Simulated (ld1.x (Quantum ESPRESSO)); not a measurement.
**Building the TM potential for tantalum (LDA (PZ), fully relativistic).**

* Element: Ta (Z = 73)
* Generator: ld1.x (Quantum ESPRESSO) 7.5
* Type: norm-conserving Troullier–Martins (Kleinman–Bylander form)
* Functional: LDA (PZ)
* Relativity: fully relativistic
* Frozen core: [Kr] 4d10 4f14
* Valence charge: 13
* Reference configuration: 5s2 5p6 5d3 6s1.5 6p0.5
* Partial waves: 5s (bound): rc 1.20 bohr; 5p (bound): rc 1.80 bohr; 5d (bound): rc 1.95 bohr; 5f channel at 0.3 Ry: rc 2.10 bohr
* Local potential: all-electron potential smoothed inside 0.95 bohr (lloc = -1)
* Core correction: none

Open shells are filled in proportion to 2j + 1 (rel_dist='average').

Occupied shells without a wave of their own: 6p, 6s. They enter only through the test configuration that unscreens the potential.

All-electron outer shells of the reference configuration (LDA (PZ), scalar-relativistic, ld1.x):

```tsv
shell	level (eV)	outermost node (bohr)	outermost maximum (bohr)
4d	-222.79	0.22	0.46
5s	-73.98	0.54	0.98
5p	-40.34	0.58	1.13
4f	-25.72	–	0.44
6s	-6.14	1.32	2.71
5d	-4.46	0.65	1.58
6p	-1.88	1.59	3.80
```

(1) Does the generator finish with these settings?

Results:

(1) No. ld1.x (Quantum ESPRESSO) 7.5 stopped with "run_pseudo: Errors in PS-KS equation": the pseudo-atom solver did not find the valence states with the expected number of nodes, which is the usual sign of a ghost state. Before that it printed "Warning: n=2, l=0 expected 1 nodes, found 2".

Cost: the run behind this lasted 1.3 s of wall time on one thread (processor not recorded).
